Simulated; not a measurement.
A geometry relaxed with PBE-D3(BJ)/def2-SVPD run with an electronic-structure code, charge -1, multiplicity 1:

```xyz
13

B      2.6603    -0.0956     0.3683
C      1.1546    -0.0433     0.1716
C      0.3570    -1.2229    -0.0716
C     -1.0320    -1.1762    -0.2011
C     -1.7456     0.0405    -0.0908
C     -0.9950     1.2148     0.1526
C      0.3942     1.1798     0.2838
H      3.3536     0.0432    -0.6420
H      0.8617    -2.2013    -0.1427
H     -1.5810    -2.1143    -0.3936
H     -2.8423     0.0697    -0.1737
H     -1.5144     2.1846     0.2424
H      0.9287     2.1212     0.4967
```

Task: Write the SMILES and the bond lengths and angles.

Result: `[BH-]c1ccccc1`
Bonded distances (Å): B1–C2 1.519, B1–H8 1.233, C2–C3 1.445, C2–C7 1.445, C3–C4 1.396, C3–H9 1.103, C4–C5 1.415, C4–H10 1.104, C5–C6 1.415, C5–H11 1.100, C6–C7 1.396, C6–H12 1.104, C7–H13 1.103. Angles (°): C2–B1–H8 116.6, B1–C2–C3 122.7, B1–C2–C7 122.7, C3–C2–C7 114.4, C2–C3–C4 122.5, C2–C3–H9 118.8, C4–C3–H9 118.6, C3–C4–C5 121.6, C3–C4–H10 118.9, C5–C4–H10 119.6, C4–C5–C6 117.4, C4–C5–H11 121.3, C6–C5–H11 121.3, C5–C6–C7 121.6, C5–C6–H12 119.6, C7–C6–H12 118.9, C2–C7–C6 122.5, C2–C7–H13 118.8, C6–C7–H13 118.6.
